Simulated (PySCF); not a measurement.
Computed with PBE-D3(BJ)/def2-TZVP // B3LYP-D3(BJ)/def2-TZVP run with PySCF. Isolated molecules, 0 K electronic values unless said otherwise. One relaxed conformer stands for a flexible species; it need not be the lowest. Excitations are Tamm–Dancoff values on a coarser integration grid. The basis has no diffuse functions, so Rydberg states are missing or too high.

Reference species (SMILES): `C[Si@@H]1CO1` (neutral, multiplicity 1).

| Quantity | Value |
|---|---|
| S1 excitation (TDA) | 5.73 eV |
| LUMO | -0.74 eV |
| HOMO–LUMO gap | 5.40 eV |
| HOMO | -6.14 eV |

Changed species: `C1[SiH](C1)O` (H–O–Si–C torsion 31°).

Q: Give the shifts of the S1 excitation (TDA), LUMO, HOMO–LUMO gap and HOMO.

A: the S1 excitation (TDA) falls by 0.46 eV, to 5.27 eV; the LUMO goes up by 0.35 eV, to -0.39 eV; the HOMO–LUMO gap falls by 0.24 eV, to 5.16 eV; the HOMO increases by 0.59 eV, to -5.55 eV.
